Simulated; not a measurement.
The mean radii <r> (bohr) of the occupied orbitals of an atom or ion are listed with their occupations. Method: Dirac Kohn-Sham, BLYP, spin-unpolarised, spherical densities, finite nucleus; Fermi nuclear charge, rms radius of each element as measured or else 0.836 A^(1/3) + 0.57 fm; computed with a radial shooting solver on a logarithmic mesh with Libxc functionals.

| orbital | occ. | <r> |
|---|---|---|
| 1s1/2 | 2 | 0.01480 |
| 2s1/2 | 2 | 0.06149 |
| 2p1/2 | 2 | 0.05011 |
| 2p3/2 | 4 | 0.05966 |
| 3s1/2 | 2 | 0.1599 |
| 3p1/2 | 2 | 0.1506 |
| 3p3/2 | 4 | 0.1679 |
| 3d3/2 | 4 | 0.1453 |
| 3d5/2 | 6 | 0.1505 |
| 4s1/2 | 2 | 0.3501 |
| 4p1/2 | 2 | 0.3495 |
| 4p3/2 | 4 | 0.3850 |
| 4d3/2 | 4 | 0.3850 |
| 4d5/2 | 6 | 0.3960 |
| 4f5/2 | 6 | 0.3944 |
| 4f7/2 | 8 | 0.4002 |
| 5s1/2 | 2 | 0.7506 |
| 5p1/2 | 2 | 0.7890 |
| 5p3/2 | 4 | 0.8718 |
| 5d3/2 | 4 | 1.016 |
| 5d5/2 | 6 | 1.049 |
| 6s1/2 | 2 | 1.747 |
| 6p1/2 | 2 | 2.006 |
| 6p3/2 | 3 | 2.265 |
| 5f5/2 | 1 | 5.908 |

Name the element and its charge. Open shells, if any, fill j = l - 1/2 first.

Answer. Z = 87, francium, charge +1: Fr+ in [Hg] 6p5 5f1. The 1s radius gives Z: for a bare nucleus <r> = (2 gamma + 1)/(2Z) with gamma = sqrt(1 - (Z/c)^2), 0.01463 bohr for Z = 87, and screening makes it slightly larger (0.01480 here). The occupations add up to 86, and the charge is Z minus that.

The run behind this took 0.24 s of wall time on one thread (processor not recorded).
